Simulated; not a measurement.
Born–Oppenheimer molecular dynamics of C$_{5}$H$_{9}$FO (16 atoms, charge 0, multiplicity 1). It starts from a relaxed structure.

Method: UKS PBE-D4/STO-3G.

```json
{
 "ensemble": "NVE (velocity Verlet)",
 "time step": "0.5 fs",
 "steps asked": "316",
 "starting velocities drawn for": "500 K",
 "masses": "H 3.016 u",
 "seed": "51289"
}
```

Frames 10 fs apart, positions in Å, forces in eV/Å.

Velocities at 10 fs (Å/ps):

```
C -1.64 0.62 4.86
C -1.91 5.82 1.50
C 0.27 -5.63 -6.98
C 2.53 -1.69 0.55
F -0.81 -0.23 1.15
C 4.04 0.20 -0.46
O -3.83 -0.85 -0.82
H 19.24 -5.57 -3.97
H 1.69 6.43 -3.83
H -15.55 -6.00 13.88
H -3.21 17.19 -1.10
H -5.99 0.45 4.52
H 9.95 -4.10 1.19
H 4.86 -0.98 -9.70
H -0.90 -3.53 -1.61
H 2.18 4.81 -0.09
```

```xyz
16
Properties=species:S:1:pos:R:3:forces:R:3 time_fs=10 energy_less_start_eV=0.535 T=205
C -0.328 -0.087 1.890 0.81 -0.87 -0.78
C -0.215 -0.685 0.409 -0.41 0.62 1.00
C 1.178 -0.686 -0.304 0.26 3.48 0.29
C 0.520 0.203 -1.503 0.19 -0.85 -0.47
F 0.839 1.593 -1.481 0.55 0.02 -0.13
C -0.911 0.166 -0.776 -0.28 -1.11 0.78
O -1.362 1.477 -0.398 0.48 0.49 -0.79
H -1.255 -0.525 2.268 -0.64 0.51 0.54
H 0.478 -0.479 2.541 0.15 -0.30 -0.20
H -0.261 1.023 2.021 -0.54 -0.45 -0.72
H -0.741 -1.649 0.337 0.41 -0.66 0.66
H 1.587 -1.638 -0.613 0.41 -0.92 -0.30
H 1.971 -0.036 0.241 -1.07 -1.26 -0.70
H 0.643 -0.250 -2.554 -0.18 0.62 0.77
H -1.703 -0.512 -1.238 0.34 0.92 -0.06
H -0.461 1.981 -0.716 -0.46 -0.23 0.12
16
Properties=species:S:1:pos:R:3:forces:R:3 time_fs=20 energy_less_start_eV=0.552 T=196
C -0.308 -0.111 1.897 -1.63 -0.23 1.34
C -0.224 -0.614 0.446 0.28 -2.33 -0.67
C 1.175 -0.651 -0.347 -1.29 -2.55 -0.10
C 0.544 0.176 -1.519 -0.80 1.74 1.37
F 0.846 1.588 -1.472 0.44 -0.25 -0.07
C -0.892 0.148 -0.758 0.03 1.27 0.19
O -1.381 1.480 -0.432 -0.45 -0.47 -0.37
H -1.252 -0.576 2.354 1.21 0.46 -0.40
H 0.557 -0.466 2.502 -0.15 0.20 -0.19
H -0.465 0.986 2.052 0.51 -0.24 -0.56
H -0.725 -1.627 0.427 0.83 0.33 0.22
H 1.550 -1.712 -0.613 -0.79 1.48 0.09
H 1.972 -0.192 0.179 1.57 1.29 0.91
H 0.661 -0.183 -2.541 0.00 -0.53 -1.09
H -1.668 -0.436 -1.261 -0.68 -0.54 -0.33
H -0.512 1.983 -0.700 0.91 0.38 -0.33
16
Properties=species:S:1:pos:R:3:forces:R:3 time_fs=30 energy_less_start_eV=0.375 T=293
C -0.334 -0.140 1.939 1.19 0.46 -1.78
C -0.209 -0.659 0.461 -0.29 0.29 0.58
C 1.148 -0.650 -0.331 0.85 0.60 0.37
C 0.522 0.223 -1.503 -0.11 -0.94 -0.38
F 0.877 1.581 -1.465 0.34 1.10 0.13
C -0.907 0.173 -0.739 -0.71 -1.19 -0.81
O -1.395 1.485 -0.493 0.89 1.23 0.09
H -1.158 -0.600 2.445 -1.03 -0.87 0.56
H 0.607 -0.407 2.435 0.18 0.33 0.56
H -0.543 0.928 1.929 0.35 0.86 0.21
H -0.558 -1.679 0.566 -0.52 -1.06 -0.67
H 1.397 -1.664 -0.667 0.22 -0.33 -0.25
H 2.067 -0.210 0.160 -0.76 -0.14 -0.24
H 0.643 -0.164 -2.585 -0.27 0.18 1.08
H -1.697 -0.407 -1.307 0.31 -0.10 0.44
H -0.468 2.004 -0.732 -0.62 -0.42 0.11
16
Properties=species:S:1:pos:R:3:forces:R:3 time_fs=40 energy_less_start_eV=0.449 T=253
C -0.333 -0.144 1.923 0.92 0.49 0.70
C -0.218 -0.740 0.497 -0.27 0.11 -0.79
C 1.137 -0.648 -0.312 0.46 1.55 0.01
C 0.487 0.240 -1.464 0.50 -0.23 0.53
F 0.919 1.613 -1.452 -0.66 -0.31 0.21
C -0.948 0.150 -0.757 0.27 0.10 0.68
O -1.384 1.528 -0.547 -0.31 -1.00 0.51
H -1.107 -0.702 2.536 0.44 0.94 -0.63
H 0.654 -0.246 2.475 -0.78 -0.08 -0.45
H -0.511 0.976 1.844 -0.38 -1.04 0.24
H -0.473 -1.841 0.525 -0.48 0.85 -0.13
H 1.307 -1.623 -0.748 0.85 -0.98 -0.24
H 2.088 -0.196 0.138 -1.15 -0.65 -0.25
H 0.569 -0.161 -2.500 0.09 -0.10 -0.26
H -1.727 -0.459 -1.285 0.04 0.13 0.01
H -0.458 1.978 -0.770 0.46 0.22 -0.15
16
Properties=species:S:1:pos:R:3:forces:R:3 time_fs=50 energy_less_start_eV=0.569 T=187
C -0.278 -0.131 1.905 -1.40 -0.81 -0.32
C -0.239 -0.782 0.488 0.54 0.86 -0.77
C 1.123 -0.632 -0.330 -1.01 -3.48 -1.09
C 0.482 0.238 -1.411 -0.08 0.74 -0.73
F 0.932 1.634 -1.429 -0.97 -1.12 0.25
C -0.969 0.129 -0.732 0.97 1.13 0.44
O -1.373 1.532 -0.574 0.02 -0.76 0.63
H -1.034 -0.634 2.538 -0.04 -0.02 -0.08
H 0.637 -0.120 2.472 1.32 -0.35 0.23
H -0.592 0.905 1.816 -0.30 0.88 -0.28
H -0.544 -1.862 0.436 -0.25 0.62 0.42
H 1.415 -1.646 -0.814 -0.28 1.48 0.88
H 1.984 -0.248 0.149 1.64 0.99 1.21
H 0.524 -0.167 -2.435 0.31 -0.09 -0.74
H -1.740 -0.481 -1.257 -0.08 0.07 -0.20
H -0.418 1.969 -0.827 -0.38 -0.13 0.14
16
Properties=species:S:1:pos:R:3:forces:R:3 time_fs=60 energy_less_start_eV=0.427 T=265
C -0.264 -0.121 1.881 0.39 0.87 -0.59
C -0.235 -0.760 0.434 -0.28 0.71 1.37
C 1.118 -0.707 -0.339 1.18 2.20 1.04
C 0.484 0.255 -1.428 0.55 -1.90 -1.24
F 0.902 1.608 -1.393 -0.07 0.30 0.03
C -0.938 0.165 -0.694 -0.08 -1.15 -1.74
O -1.370 1.498 -0.558 -0.33 1.25 1.04
H -0.998 -0.597 2.535 -0.12 -0.74 0.29
H 0.748 -0.088 2.402 -1.08 0.05 -0.66
H -0.699 0.907 1.740 0.79 -0.15 0.16
H -0.704 -1.745 0.450 -0.18 -0.74 -0.01
H 1.542 -1.596 -0.783 0.06 -1.20 -0.27
H 1.950 -0.214 0.279 -0.92 -0.43 -0.76
H 0.553 -0.158 -2.497 -0.03 0.52 0.75
H -1.722 -0.447 -1.248 0.47 0.24 0.27
H -0.445 1.957 -0.851 -0.34 0.17 0.33
16
Properties=species:S:1:pos:R:3:forces:R:3 time_fs=70 energy_less_start_eV=0.380 T=290
C -0.279 -0.087 1.830 0.12 0.28 0.60
C -0.257 -0.722 0.446 -0.54 -1.53 -1.41
C 1.157 -0.729 -0.333 -0.78 0.92 0.69
C 0.519 0.189 -1.481 0.04 1.20 1.51
F 0.865 1.586 -1.357 0.57 -0.06 -0.28
C -0.890 0.160 -0.748 -0.54 0.45 0.41
O -1.389 1.508 -0.487 -0.01 -0.83 0.22
H -0.916 -0.683 2.532 0.21 0.62 -0.27
H 0.748 -0.048 2.228 0.05 0.07 0.32
H -0.644 0.958 1.698 -0.19 -0.16 0.35
H -0.844 -1.692 0.474 1.00 0.42 -0.15
H 1.600 -1.669 -0.712 -0.14 -0.15 0.24
H 1.868 -0.169 0.339 0.06 -0.34 -0.86
H 0.599 -0.091 -2.540 0.14 -0.55 -0.73
H -1.673 -0.419 -1.242 -0.63 -0.57 -0.61
H -0.514 1.997 -0.795 0.66 0.22 -0.03
16
Properties=species:S:1:pos:R:3:forces:R:3 time_fs=80 energy_less_start_eV=0.430 T=263
C -0.273 -0.036 1.793 -0.19 -1.06 -0.34
C -0.291 -0.730 0.391 0.56 0.98 0.46
C 1.135 -0.711 -0.305 -0.80 -2.36 -1.35
C 0.556 0.178 -1.487 -1.06 0.69 -0.25
F 0.858 1.568 -1.335 1.03 0.42 -0.31
C -0.910 0.153 -0.799 -0.77 -0.20 0.35
O -1.393 1.492 -0.407 0.93 -0.51 -0.84
H -0.829 -0.656 2.516 -0.29 0.36 0.13
H 0.751 0.011 2.137 0.92 0.05 0.45
H -0.641 0.992 1.739 -0.60 0.40 -0.17
H -0.798 -1.698 0.458 0.13 -0.66 -0.06
H 1.586 -1.744 -0.559 -0.76 1.50 -0.01
H 1.869 -0.162 0.245 1.12 0.83 0.99
H 0.670 -0.116 -2.586 0.04 -0.04 0.79
H -1.689 -0.458 -1.341 0.13 0.50 0.00
H -0.504 2.041 -0.708 -0.41 -0.89 0.16
16
Properties=species:S:1:pos:R:3:forces:R:3 time_fs=90 energy_less_start_eV=0.510 T=219
C -0.250 -0.013 1.758 0.11 0.84 0.81
C -0.305 -0.724 0.360 0.19 -0.31 1.41
C 1.090 -0.715 -0.305 1.13 2.95 0.22
C 0.523 0.214 -1.481 0.07 -1.16 0.00
F 0.897 1.568 -1.326 0.23 0.49 -0.07
C -0.968 0.140 -0.819 0.64 -0.62 -0.19
O -1.371 1.438 -0.365 -0.82 0.24 -0.40
H -0.820 -0.547 2.536 0.03 -0.43 0.03
H 0.836 0.082 2.122 -1.51 0.00 -0.48
H -0.750 1.015 1.734 0.78 -0.87 -0.57
H -0.668 -1.769 0.419 -0.35 0.07 0.22
H 1.475 -1.695 -0.495 0.52 -1.33 -1.05
H 1.936 -0.125 0.216 -1.33 -0.85 -0.24
H 0.752 -0.176 -2.515 -0.41 0.39 0.00
H -1.720 -0.401 -1.466 0.04 0.21 0.49
H -0.479 1.922 -0.612 0.70 0.40 -0.18
16
Properties=species:S:1:pos:R:3:forces:R:3 time_fs=100 energy_less_start_eV=0.445 T=255
C -0.265 0.010 1.761 -1.05 -0.83 -0.40
C -0.300 -0.736 0.416 0.31 -1.75 -1.18
C 1.088 -0.657 -0.337 -0.19 -1.33 0.78
C 0.492 0.200 -1.467 0.69 1.32 0.21
F 0.945 1.586 -1.322 -1.05 -0.78 0.02
C -0.980 0.098 -0.833 0.76 0.69 1.18
O -1.364 1.404 -0.355 0.76 0.94 -0.52
H -0.799 -0.519 2.553 -0.26 -0.18 0.32
H 0.752 0.174 2.062 1.19 0.18 0.52
H -0.741 0.968 1.572 -0.56 0.99 -0.15
H -0.611 -1.823 0.449 -0.15 0.87 0.39
H 1.401 -1.679 -0.653 0.30 0.47 -0.11
H 1.869 -0.162 0.264 0.32 0.01 -0.14
H 0.724 -0.151 -2.479 -0.17 -0.14 -1.01
H -1.769 -0.323 -1.483 -0.29 -0.73 0.07
H -0.387 1.841 -0.535 -0.61 0.27 0.03
16
Properties=species:S:1:pos:R:3:forces:R:3 time_fs=110 energy_less_start_eV=0.473 T=239
C -0.316 0.023 1.753 0.38 0.14 -0.15
C -0.269 -0.813 0.416 -0.34 1.86 0.32
C 1.085 -0.669 -0.323 0.37 -2.58 -2.42
C 0.512 0.244 -1.470 -0.46 -0.94 -0.48
F 0.948 1.579 -1.317 -0.50 0.70 0.06
C -0.958 0.084 -0.789 -0.27 0.20 -0.26
O -1.335 1.416 -0.368 -0.21 0.22 0.43
H -0.828 -0.522 2.608 0.20 0.79 -0.99
H 0.732 0.273 2.072 -0.60 -0.22 -0.01
H -0.801 1.001 1.398 -0.13 -0.86 0.73
H -0.652 -1.813 0.576 -0.30 -1.02 -0.23
H 1.436 -1.611 -0.877 -0.10 0.81 1.34
H 1.867 -0.217 0.268 1.07 0.35 0.46
H 0.616 -0.103 -2.567 0.11 0.30 1.12
H -1.805 -0.386 -1.398 0.81 0.17 0.52
H -0.378 1.869 -0.474 -0.01 0.06 -0.42
16
Properties=species:S:1:pos:R:3:forces:R:3 time_fs=120 energy_less_start_eV=0.421 T=268
C -0.338 0.037 1.709 0.91 0.33 -0.03
C -0.267 -0.830 0.426 0.59 0.11 -0.14
C 1.123 -0.756 -0.385 0.26 2.52 1.73
C 0.501 0.243 -1.466 -0.11 -0.51 1.25
F 0.924 1.595 -1.308 -0.19 0.21 0.19
C -0.923 0.104 -0.740 0.26 0.03 -0.09
O -1.317 1.443 -0.361 -0.72 -0.24 0.46
H -0.883 -0.407 2.519 -0.60 -1.00 0.89
H 0.651 0.346 2.111 -0.18 0.02 -0.29
H -0.934 0.915 1.388 0.21 0.63 -0.13
H -0.707 -1.858 0.616 0.35 0.78 -0.63
H 1.531 -1.603 -0.879 0.37 -2.08 -0.59
H 1.974 -0.287 0.240 -1.15 -0.49 -0.90
H 0.547 -0.028 -2.530 0.23 -0.39 -0.73
H -1.720 -0.464 -1.247 -0.44 0.13 -0.67
H -0.382 1.914 -0.528 0.23 -0.05 -0.30
```

Of the whole run (158 fs, mean temperature of the second half 246 K): The conserved energy stayed within 0.15 meV per atom of its start (net change 0.13 meV per atom), so the integration is sound. Over the second half the temperature averaged 0.49 of the 500 K drawn at the start: a run that starts near a minimum puts about half its kinetic energy into the potential. A run of 0.16 ps of so small a system gives no equilibrium averages. Limits of this set-up: minimal basis.

Time of the run: 25 min on 2 threads of Arm Neoverse N1, with other jobs on the host, peak memory 0.13 GiB.
